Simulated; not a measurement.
A structure relaxed at PBE0-D4/def2-SVP, charge 0, singlet:

```csv
atom,x (Å),y (Å),z (Å)
C1,-0.219,0.040,-0.044
C2,-1.615,0.321,-0.305
Cu3,2.708,-0.538,0.511
N4,0.895,-0.183,0.164
H5,-1.762,1.402,-0.440
H6,-2.231,-0.021,0.540
H7,-1.939,-0.200,-1.217
H8,4.163,-0.821,0.791
```

Question: Give its formula, name or SMILES and point group.

Answer: Cu(NCMe)H (C₂H₄CuN). Point group C3v (tolerance 0.1 Å).

Question: Summarise the bond lengths by kind (pairs closer than 1.2 times the sum of covalent radii, bridged metal pairs left out).

Answer: 1 × C–C 1.45 Å; 1 × C–N 1.16 Å; 1 × Cu–N 1.88 Å; 3 × C–H 1.10 Å; 1 × Cu–H 1.51 Å. The metal has 2 neighbours: N 1.88 Å, H 1.51 Å.

The PBE0-D4/def2-SVP relaxation behind this (8 atoms in its input) took 28 s (wall time) on 2 threads of Arm Neoverse N1. The host was shared, so the time is rough. The program was a development build.
